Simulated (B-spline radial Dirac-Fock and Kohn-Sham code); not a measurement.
The computed values come from an atomic code on a B-spline grid: relativistic Hartree-Fock (Dirac-Fock) wave functions, averaged over the configuration.

Question: This computed X-ray form factor belongs to an atom or ion in its tabulated ground configuration. Which?

| sin θ/λ (Å⁻¹) | f₀ |
| --- | --- |
| 0.1 | 71.115 |
| 0.3 | 57.114 |
| 0.57 | 41.653 |
| 0.7 | 36.248 |
| 0.87 | 30.416 |
| 1.34 | 20.006 |
| 1.66 | 16.521 |
| 3.17 | 8.439 |
| 7.47 | 3.060 |

Answer: Os²⁺, with 74 electrons in [Xe] 4f14 5d6. f₀ tends to the number of electrons as s goes to zero, which the first rows give only roughly, and the rate of fall reflects the nuclear charge, 76.

Question: This computed X-ray form factor belongs to an atom or ion in its tabulated ground configuration. Which?

| sin θ/λ (Å⁻¹) | f₀ |
| --- | --- |
| 0.25 | 36.826 |
| 0.35 | 31.537 |
| 0.45 | 27.199 |
| 0.7 | 20.407 |
| 1.1 | 14.841 |
| 1.4 | 11.491 |
| 2 | 7.109 |
| 5 | 2.405 |
| 6 | 1.764 |

Answer: In⁺, with 48 electrons in [Kr] 4d10 5s2. f₀ tends to the number of electrons as s goes to zero, which the first rows give only roughly, and the rate of fall reflects the nuclear charge, 49.

Question: This computed X-ray form factor belongs to an atom or ion in its tabulated ground configuration. Which?

| sin θ/λ (Å⁻¹) | f₀ |
| --- | --- |
| 0.15 | 30.692 |
| 0.45 | 28.437 |
| 0.5 | 27.898 |
| 0.7 | 25.472 |
| 0.8 | 24.170 |
| 1.1 | 20.298 |
| 2.5 | 8.498 |
| 3.5 | 5.596 |
| 4 | 4.944 |

Answer: Tb³⁴⁺, with 31 electrons in [Ar] 3d10 4s2 4p1. f₀ tends to the number of electrons as s goes to zero, which the first rows give only roughly, and the rate of fall reflects the nuclear charge, 65.

Question: This computed X-ray form factor belongs to an atom or ion in its tabulated ground configuration. Which?

| sin θ/λ (Å⁻¹) | f₀ |
| --- | --- |
| 0.05 | 26.994 |
| 0.1 | 26.975 |
| 0.35 | 26.690 |
| 0.45 | 26.490 |
| 0.5 | 26.373 |
| 1 | 24.607 |
| 1.2 | 23.646 |
| 1.8 | 20.227 |
| 3.5 | 10.907 |

Answer: Cf⁷¹⁺, with 27 electrons in [Ar] 3d9. f₀ tends to the number of electrons as s goes to zero, which the first rows give only roughly, and the rate of fall reflects the nuclear charge, 98.
